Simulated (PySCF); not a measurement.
Computed structure and properties of [Pm(CO3)]+

System: [Pm(CO3)]+ (singlet in the valence; each metal's 4f electrons, 4 of them, lie in its core potential, out of spins and levels); start: template (C2v). Method: PySCF 2.14.0, RKS PBE0, Pm lcecp-1-SVP with ECP50, O def2-SVP, C def2-SVP; non-relativistic Hamiltonian with scalar-relativistic core potentials where named; density fitting; no spin-orbit coupling.

Input of the relaxation:

```python
mol = gto.M(atom='''
Pm     0.00000     0.00000    -0.85097
O      1.10000    -0.00000     1.40513
O     -1.10000     0.00000     1.40513
C      0.00000     0.00000     2.08513
O      0.00000     0.00000     3.33513''',
    basis={'Pm': 'lcecp-1-SVP', 'O': 'def2-SVP', 'C': 'def2-SVP'},
    ecp={'Pm': 'lcecp-1-SVP'},
    charge=1, spin=0)
mf = dft.RKS(mol, xc='PBE0')
mf.grids.atom_grid = (50, 194)  # f atoms: unpruned, at least (60, 302)
mf = mf.density_fit()  # fitting sets: Pm AutoAux, O def2-universal-JKFIT, C def2-universal-JKFIT
mf.conv_tol = 1e-08; mf.max_cycle = 55
mf.kernel(dm0)  # dm0: converged density of the start geometry
# quasi-Newton relaxation in Cartesian coordinates to a largest gradient under 0.00045 Eh/bohr, steps kept in the point group
```

Run from Python with OMP_NUM_THREADS=2; the lines above give its settings. Where DIIS fails, smearing, a level shift and second-order steps follow.
It took 23 s on 2 threads of Arm Neoverse V1 (shared host), from the converged density of the start.

Course of the relaxation:

```csv
step,energy above end (eV),largest force component within the symmetry (eV/Å)
0,2.5512,6.167
1,1.2536,5.985
2,0.2036,4.735
3,0.0548,1.605
4,0.0052,0.587
5,0.0003,0.134
6,0.0000,0.064
7,0.0000,0.003
```

Relaxed geometry (C2v):

```xyz
5

Pm    0.0000    0.0000   -0.4892
O     1.0986    0.0000    1.2580
O    -1.0986    0.0000    1.2580
C     0.0000    0.0000    2.0894
O     0.0000    0.0000    3.2632
```

| contact | Å |
| --- | --- |
| Pm1–O2 (CO3) | 2.064 |

On the finer grid (75, 302):

```yaml
HOMO: -12.43 eV
LUMO: -7.90 eV
Dipole_about_the_centre_of_mass: 11.03 D
Set_of_Mulliken_populations_of_Pm1_outside_the_core_potential: s 2.13, p 6.10, d 1.18, f 0.09
D3_BJ_dispersion_energy_not_in_the_energies: -0.084 eV
```

| atom | Mulliken (e) | Löwdin (e) | spin (e) |
| --- | --- | --- | --- |
| Pm1 | 1.50 | 1.36 | 0.00 |
| O2 | -0.44 | -0.22 | 0.00 |
| O3 | -0.44 | -0.22 | 0.00 |
| C4 | 0.50 | 0.13 | 0.00 |
| O5 | -0.12 | -0.05 | 0.00 |

The 4f levels lie in the core potential and are missing. Their spin isn't counted.

On the grid (50, 194), as all that follows. Harmonic modes: a minimum; lowest 128 cm⁻¹ (negative: unstable), highest 2013 cm⁻¹, zero-point energy 0.441 eV.

Rigid scan of CO3 along the line from its metal:

(distance to the donors' midpoint (Å), energy (eV)): (1.45, 2.046), (1.55, 0.815), (1.65, 0.183), (1.75, 0.000), (1.85, 0.148), (1.95, 0.532), (2.05, 1.077), (2.20, 2.072)

One start shape was tried, so this needn't be the lowest isomer.

An lcecp potential fixes the number of 4f electrons, so in runs with it no electron can move into or out of that shell.
